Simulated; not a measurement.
**Reading a saddle point**

A first-order saddle point of CH$_{6}$F$_{2}$Si, closed shell, PBE0-D4/def2-TZVP, with one imaginary mode of 1432i cm⁻¹:

Si1  (-0.113, -0.823, -0.504)
H2  (1.260, -1.000, 0.414)
F3  (0.818, -1.016, -1.785)
F4  (-0.703, -2.077, 0.289)
H5  (-1.347, -0.363, -1.173)
H6  (0.773, -0.015, 0.560)
C7  (-0.097, 1.066, 0.474)
H8  (0.600, 1.496, 1.205)
H9  (-1.088, 1.025, 0.929)
H10  (-0.103, 1.707, -0.409)
(Å)

Computed with an electronic-structure code (basis: def2-TZVPP and def2-QZVPP); correlated methods freeze the cores. Extrapolation: Hartree–Fock as exp(−7.88 √X), correlation as X^−2.97.

Q: Which contacts change along the imaginary mode, and what lies on either side? (A judgement: the text doesn't fix the answer.)

A: By the calculation: The step is SiH₂F₂ ([F][SiH2][F]) + CH₄ → CH₄F₂Si ([CH3][SiH]([F])[F]) + H₂, with the molecules in contact on both sides. Shortening one way: Si1–C7, H2–H6; lengthening the same way: Si1–H2, H6–C7.
```csv
pair,one side (Å),saddle (Å),other side (Å)
Si1–C7,3.99,2.13,1.84
H2–H6,2.88,1.11,0.75
Si1–H2,1.47,1.66,3.68
H6–C7,1.09,1.39,3.79
```

Q: Which side is lower, and how far does the saddle lie above each? (An estimate is asked for; the value comes from the calculation.)

A: Computed: The side with Si1–H2, H6–C7 short is lower by 11.1 kJ/mol; the saddle lies 309.6 kJ/mol above it and 298.5 kJ/mol above the other (CCSD(T) at an estimated basis limit (MP2 extrapolated from triple and quadruple zeta, plus CCSD(T) − MP2 in triple zeta); electronic energies).

The T1 diagnostic stays at or below 0.013.

Labels in which every atom is bracketed show which atoms are joined, not bond orders.

For scale, one of the runs: CCSD(T)/def2-TZVPP, 219 basis functions (an equivalent command: `dft run in.yaml --threads 4`). Time: 60 s of wall clock on 4 CPU threads; the host was shared. Peak host memory: 3.4 GiB.
